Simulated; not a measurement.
Program: an electronic-structure code.

Input:

```yaml
crystal:
  periodic: [false, false, false]
  atoms:
    - { symbol: Al, position_ang: [0.13373, -0.299907, 0.126377] }
    - { symbol: O, position_ang: [0.055801, -0.36855, 1.82223] }
    - { symbol: Si, position_ang: [-1.353728, -0.548494, 2.69306] }
    - { symbol: H, position_ang: [-1.709549, -1.959015, 2.900348] }
    - { symbol: H, position_ang: [-1.15611, -0.044946, 4.044487] }
    - { symbol: H, position_ang: [-2.5263, 0.127527, 2.105492] }
    - { symbol: O, position_ang: [1.678381, -0.399335, -0.613481] }
    - { symbol: H, position_ang: [1.451475, -0.508936, -1.604603] }
    - { symbol: O, position_ang: [-1.200245, -0.141975, -0.946188] }
    - { symbol: H, position_ang: [0.28373, -0.199907, 0.126377] }
basis:
  gaussian: { orbitals: STO-3G }
hamiltonian:
  xc: b3lyp
md:
  timestep: 0.5
  n_steps: 25
  ensemble: nve
  temperature: 400.0
  initial_velocities: maxwell_boltzmann
  seed: 940549
```

Launched with:

```bash
$ dft run input.yaml --threads 1 --pin off --max-ram 2048MiB --backend cpu --events-out ev --progress --plain --runs-dir out
```

Q: What happens when this is run, and what is wrong with the input?

A: The last atom was typed 0.18 Å from the first. The program accepted the input, but its numbers aren't properties of this system. All steps were run.

```
md step     0: t =     0.00 fs  T =   400.0 K  F+E_penalty+E_count = -20014.06667595 eV  E_kin = 0.413632 eV  conserved = -20013.65304396 eV  (29 SCF iters)
md step     1: t =     0.50 fs  T = 5456575.2 K  F+E_penalty+E_count = -20434.37456622 eV  E_kin = 5642.535203 eV  conserved = -14791.83936285 eV  (112 SCF iters)
md step     2: t =     1.00 fs  T = 5455399.8 K  F+E_penalty+E_count = -20433.13972399 eV  E_kin = 5641.319822 eV  conserved = -14791.81990249 eV  (56 SCF iters)
md step     3: t =     1.50 fs  T = 5453915.1 K  F+E_penalty+E_count = -20431.57366916 eV  E_kin = 5639.784490 eV  conserved = -14791.78917927 eV  (53 SCF iters)
md step     4: t =     2.00 fs  T = 5452459.1 K  F+E_penalty+E_count = -20430.03797550 eV  E_kin = 5638.278822 eV  conserved = -14791.75915372 eV  (48 SCF iters)
md step     5: t =     2.50 fs  T = 5451348.8 K  F+E_penalty+E_count = -20428.88117158 eV  E_kin = 5637.130768 eV  conserved = -14791.75040324 eV  (49 SCF iters)
md step     6: t =     3.00 fs  T = 5450674.0 K  F+E_penalty+E_count = -20428.20185501 eV  E_kin = 5636.432922 eV  conserved = -14791.76893333 eV  (47 SCF iters)
md step     7: t =     3.50 fs  T = 5450244.4 K  F+E_penalty+E_count = -20427.78618399 eV  E_kin = 5635.988645 eV  conserved = -14791.79753910 eV  (47 SCF iters)
md step     8: t =     4.00 fs  T = 5449757.6 K  F+E_penalty+E_count = -20427.30019772 eV  E_kin = 5635.485291 eV  conserved = -14791.81490710 eV  (59 SCF iters)
md step     9: t =     4.50 fs  T = 5449016.9 K  F+E_penalty+E_count = -20426.53359165 eV  E_kin = 5634.719330 eV  conserved = -14791.81426147 eV  (61 SCF iters)
md step    10: t =     5.00 fs  T = 5448016.4 K  F+E_penalty+E_count = -20425.48604419 eV  E_kin = 5633.684779 eV  conserved = -14791.80126484 eV  (370 SCF iters)
md step    11: t =     5.50 fs  T = 5446890.0 K  F+E_penalty+E_count = -20424.30535795 eV  E_kin = 5632.520013 eV  conserved = -14791.78534466 eV  (70 SCF iters)
md step    12: t =     6.00 fs  T = 5445811.4 K  F+E_penalty+E_count = -20423.17759789 eV  E_kin = 5631.404657 eV  conserved = -14791.77294136 eV  (77 SCF iters)
md step    13: t =     6.50 fs  T = 5444920.5 K  F+E_penalty+E_count = -20422.25034714 eV  E_kin = 5630.483295 eV  conserved = -14791.76705216 eV  (92 SCF iters)
md step    14: t =     7.00 fs  T = 5444244.1 K  F+E_penalty+E_count = -20421.56785302 eV  E_kin = 5629.783852 eV  conserved = -14791.78400053 eV  (119 SCF iters)
md step    15: t =     7.50 fs  T = 5443678.7 K  F+E_penalty+E_count = -20420.98694887 eV  E_kin = 5629.199184 eV  conserved = -14791.78776510 eV  (101 SCF iters)
md step    16: t =     8.00 fs  T = 5443144.5 K  F+E_penalty+E_count = -20420.43382701 eV  E_kin = 5628.646856 eV  conserved = -14791.78697074 eV  (94 SCF iters)
md step    17: t =     8.50 fs  T = 5442640.4 K  F+E_penalty+E_count = -20419.91172317 eV  E_kin = 5628.125526 eV  conserved = -14791.78619736 eV  (85 SCF iters)
md step    18: t =     9.00 fs  T = 5442172.1 K  F+E_penalty+E_count = -20419.42697918 eV  E_kin = 5627.641234 eV  conserved = -14791.78574478 eV  (86 SCF iters)
md step    19: t =     9.50 fs  T = 5441744.1 K  F+E_penalty+E_count = -20418.98405859 eV  E_kin = 5627.198692 eV  conserved = -14791.78536622 eV  (85 SCF iters)
md step    20: t =    10.00 fs  T = 5441361.9 K  F+E_penalty+E_count = -20418.58837598 eV  E_kin = 5626.803480 eV  conserved = -14791.78489575 eV  (93 SCF iters)
md step    21: t =    10.50 fs  T = 5441033.4 K  F+E_penalty+E_count = -20418.24817259 eV  E_kin = 5626.463744 eV  conserved = -14791.78442865 eV  (89 SCF iters)
md step    22: t =    11.00 fs  T = 5440766.4 K  F+E_penalty+E_count = -20417.97206194 eV  E_kin = 5626.187714 eV  conserved = -14791.78434788 eV  (96 SCF iters)
md step    23: t =    11.50 fs  T = 5440564.0 K  F+E_penalty+E_count = -20417.76318902 eV  E_kin = 5625.978402 eV  conserved = -14791.78478687 eV  (89 SCF iters)
md step    24: t =    12.00 fs  T = 5440421.0 K  F+E_penalty+E_count = -20417.61625537 eV  E_kin = 5625.830483 eV  conserved = -14791.78577206 eV  (129 SCF iters)
md step    25: t =    12.50 fs  T = 5440322.1 K  F+E_penalty+E_count = -20417.51592135 eV  E_kin = 5625.728278 eV  conserved = -14791.78764344 eV  (754 SCF iters)
Total energy: -20417.51622430 eV, -750.3298817534 hartree
Atom 0 at    -3.691499    -2.991449     0.236941 Å, force     0.383278     0.461785     0.113013 eV/Å
Atom 1 at     0.065094    -0.422206     1.772564 Å, force    -1.257606     0.102445     0.213336 eV/Å
Atom 2 at    -1.387179    -0.541335     2.715759 Å, force     0.386560    -0.437156    -0.642324 eV/Å
Atom 3 at    -1.614656    -1.970698     3.119569 Å, force    -0.018949     0.819518     0.079631 eV/Å
Atom 4 at    -1.371155     0.332710     3.903693 Å, force    -0.085993    -0.486492    -0.215558 eV/Å
Atom 5 at    -2.706677    -0.240334     2.056979 Å, force     0.759515    -0.195400     0.064636 eV/Å
Atom 6 at     1.591917    -0.388356    -0.656472 Å, force    -1.055888     0.255018     1.303149 eV/Å
Atom 7 at     1.940809    -0.553628    -1.607074 Å, force     0.296897    -0.196304    -1.261503 eV/Å
Atom 8 at    -1.305660    -0.032076    -1.080647 Å, force     0.592266    -0.323357     0.345619 eV/Å
Atom 9 at   106.316359    70.625867     0.111767 Å, force    -0.000082    -0.000057     0.000002 eV/Å
Dipole moment:   -19.749374   -13.449035    -0.353335 e Å
```

Run time: the B3LYP/STO-3G dynamics run behind this (10 atoms in its input) took 89 s on one thread of Arm Neoverse V1, with a peak memory of 0.11 GiB. The host was shared, and the program was a development build.
